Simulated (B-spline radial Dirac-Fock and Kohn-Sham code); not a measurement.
Method: Dirac-Fock (average of configuration) total-energy differences with a finite nucleus, the Breit interaction including its frequency dependence, and self-energy and vacuum-polarisation corrections. Computed with a radial atomic solver. Electron correlation is not included.

Question: An atom or ion in its tabulated ground configuration has these computed binding energies (the last is its least bound level). Which is it?

```
level  binding energy (eV)
    K              87809.6
   L1              19413.9
   L2              18814.4
   L3              16856.7
   M2               7295.9
   M3               6792.2
 M4,5               6441.3
```

Answer: Hg⁶¹⁺: Z = 80 with 19 electrons, [Ar] 3d1. The hydrogen-like estimate √(E/Ry) = 80.3 for the K level lies 0.3 above Z (screening lowers it, relativity raises it); the outermost level, at 6441.3 eV, fixes the charge.

Question: An atom or ion in its tabulated ground configuration has these computed binding energies (the last is its least bound level). Which is it?

| level | binding energy (eV) |
| --- | --- |
| 1s | 118075.5 |
| 2s | 29445.9 |
| 2p | 26836.4 |

Answer: Ac⁸⁴⁺: Z = 89 with 5 electrons, [He] 2s2 2p1. The hydrogen-like estimate √(E/Ry) = 93.2 for the K level lies 4.2 above Z (screening lowers it, relativity raises it); the outermost level, at 26836.4 eV, fixes the charge.

Question: An atom or ion in its tabulated ground configuration has these computed binding energies (the last is its least bound level). Which is it?

```
level  binding energy (eV)
   L1              12196.6
   L3              10295.6
   M2               2666.5
   M3               2373.6
   N4                348.4
   O3                120.5
   N7                119.0
```

Answer: W⁶⁺: Z = 74 with 68 electrons, [Xe] 4f14.
